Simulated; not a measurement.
A set of 12 reactions (group exchange), with CCSD(T)/CBS values in kJ/mol:

| reaction | ΔE |
| --- | --- |
| `[F][Ga]([SH])[SeH]` + `[NH2][GaH2]` → `[NH2][GaH][SeH]` + `[F][GaH][SH]` | -7.6 |
| `N[SiH2][O][GeH3]` + CH₄ → `C[SiH2][O][GeH3]` + NH₃ | 64.4 |
| `NB(O)C=O` + `[CH3][GeH2][Cl]` → `[CH3][GeH]([Cl])[CH]=O` + `NBO` | 16.7 |
| `C[O][GeH2][C]#N` + `C=[C](O)[AlH2]` → `C[O][GeH2][AlH2]` + `C=C(O)C#N` | 20.3 |
| `[CH3][GaH][NH]CF` + `CC[SiH3]` → `[CH3][GaH][SiH3]` + `CCNCF` | 97.0 |
| `CC[Si](F)(F)Cl` + `CC(C)O[SiH2]Cl` → `F[Si](F)(Cl)O[SiH2]Cl` + `CCC(C)C` | -149.8 |
| `CO[SiH2]C#N` + `ClBCl` → `N#CB(Cl)Cl` + `CO[SiH3]` | 20.4 |
| `[CH3][SnH2][C]#N` + `CBCN` → `CBC(N)C#N` + `[CH3][SnH3]` | 48.0 |
| `F[Si](F)(F)[SiH3]` + `C=C` → `C=C[Si](F)(F)[SiH3]` + H–F | 147.6 |
| `C[Si](N)(Cl)Cl` + `C#N` → `C[Si](Cl)(Cl)C#N` + NH₃ | 32.7 |
| `O[SiH2]C=S` + `C[SiH2]Cl` → `C[SiH](Cl)[SiH2]O` + `C=S` | 20.4 |
| `[CH3][GeH2][O]C=S` + `CCS` → `[CH3][GeH2][CH3]` + `S=COCS` | 85.4 |

Isolated molecules relaxed with PBE0-D4/def2-TZVP; ΔE leaves out vibrations. CBS: MP2 limit from def2 TZ/QZ plus the TZ coupled-cluster correction, frozen cores. This one scheme is used for every species. Functionals use def2-TZVPP. B3LYP here is the variant with VWN-RPA as its local correlation; programs differ in this. Elements past krypton have def2 core potentials. For Ga, Ge, Se, Sn outer-core shells are correlated without core-valence functions, which leaves a few kJ/mol of doubt a bond. Scalar relativity is left out up to krypton. Each species was taken in one conformer, which may not be the lowest.

Problem. Give the mean, mean absolute and largest difference (level minus CCSD(T)/CBS, kJ/mol) for: PBE-D4, r2SCAN-D4, B3LYP-D4, ωB97X-V, ωB97M-V, PBE0, MP2/def2-TZVPP, SCS-MP2/def2-TZVPP, CCSD(T)/def2-TZVPP, HF/def2-QZVPP, MP2/def2-QZVPP, SCS-MP2/def2-QZVPP, HF/CBS(def2), MP2/CBS(def2). (An estimate is asked.)

Solution. The program gave:
| level | mean | mean absolute | largest |
| --- | --- | --- | --- |
| PBE-D4 | -7.5 | 11.6 | -26.3 |
| r2SCAN-D4 | -3.0 | 5.4 | -16.0 |
| B3LYP-D4 | -2.3 | 4.9 | -11.8 |
| ωB97X-V | -0.8 | 3.6 | 11.3 |
| ωB97M-V | 0.2 | 3.0 | 9.0 |
| PBE0 | -4.9 | 7.4 | -20.0 |
| MP2/def2-TZVPP | 0.6 | 3.6 | 8.9 |
| SCS-MP2/def2-TZVPP | 1.6 | 3.5 | 8.0 |
| CCSD(T)/def2-TZVPP | -0.6 | 1.6 | -2.8 |
| HF/def2-QZVPP | 5.9 | 8.7 | 27.9 |
| MP2/def2-QZVPP | 1.1 | 3.5 | 10.4 |
| SCS-MP2/def2-QZVPP | 2.3 | 3.7 | 7.9 |
| HF/CBS(def2) | 6.0 | 8.8 | 28.3 |
| MP2/CBS(def2) | 1.2 | 3.3 | 10.9 |

The largest T1 diagnostic in the set is 0.016, for `C=S` (customary mark 0.02).

CCSD(T)/CBS is a level of theory with its own doubt, and the functionals carry their triple-zeta basis error, so these figures describe this set and don't rank the functionals.

Wall-clock times of runs on species here (2 to 17 atoms): PBE-D4/def2-TZVPP single point (47 runs), 0.2 to 20 s each on 2 to 4 threads, plus one NVIDIA H100 GPU for 4 of the runs; wB97X-V/def2-TZVPP single point (47 runs), 0.4 to 19 s each on 2 to 4 threads, plus one NVIDIA H100 GPU for 4 of the runs; wB97M-V/def2-TZVPP single point (47 runs), 0.55 to 19 s each on 2 to 4 threads, plus one NVIDIA H100 GPU for 4 of the runs; PBE0-D4/def2-TZVP vibrational analysis (36 runs), 1.2 s to 4.2 min each on 2 to 4 threads, plus one NVIDIA H100 GPU for 3 of the runs. They ran on various AMD EPYC, Arm Neoverse and Intel Xeon processors (where recorded). Some hosts and some GPUs were shared, so the times are rough. The program was a development build.
